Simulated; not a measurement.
`[NH2][Nb]([NH2])(=[S])[Cl]` and `C[O][Nb]([NH2])(=[S])[Cl]` differ in one atom or group.

PBE0-D4/def2-TZVP geometries, multiplicity 1. Each molecule was computed in one conformer, which needn't be the lowest.

Elements past krypton have def2 core potentials.

```
                               property  `[NH2][Nb]([NH2])(=[S])[Cl]`
    LUMO energy (B3LYP/def2-TZVPP) / eV                         -2.12
      LUMO energy (PBE/def2-TZVPP) / eV                         -2.69
  LUMO energy (ωB97M-V/def2-TZVPP) / eV                          0.11
    HOMO energy (B3LYP/def2-TZVPP) / eV                         -7.40
    HOMO–LUMO gap (PBE/def2-TZVPP) / eV                          3.76
HOMO–LUMO gap (ωB97M-V/def2-TZVPP) / eV                          9.87
```

What does the change do to each property? (Estimate.)

The calculation gave: 
```csv
property,`C[O][Nb]([NH2])(=[S])[Cl]`,shift
LUMO energy (B3LYP/def2-TZVPP) / eV,-2.17,-0.05
LUMO energy (PBE/def2-TZVPP) / eV,-2.74,-0.05
LUMO energy (ωB97M-V/def2-TZVPP) / eV,0.04,-0.07
HOMO energy (B3LYP/def2-TZVPP) / eV,-7.37,0.03
HOMO–LUMO gap (PBE/def2-TZVPP) / eV,3.71,-0.05
HOMO–LUMO gap (ωB97M-V/def2-TZVPP) / eV,9.76,-0.11
```

The zero-point energy changes by 44.1 kJ/mol with +6 modes.

Positive LUMOs are unbound, so they and the gaps depend on the basis.

B3LYP here is the variant with VWN-RPA as its local correlation; programs differ in this.

Wall-clock times of runs on species here (9 to 11 atoms): PBE0-D4/def2-TZVPP single point (2 runs), 2.3 to 7 s each on 3 to 4 threads, plus one NVIDIA H100 GPU for one of the runs; PBE0-D4/def2-TZVP vibrational analysis (2 runs), 85 s to 2.2 min each on 3 to 4 threads, plus one NVIDIA H100 GPU for one of the runs. The processor was Intel Xeon 6975P-C (where recorded). Some hosts and some GPUs were shared, and the program was a development build.
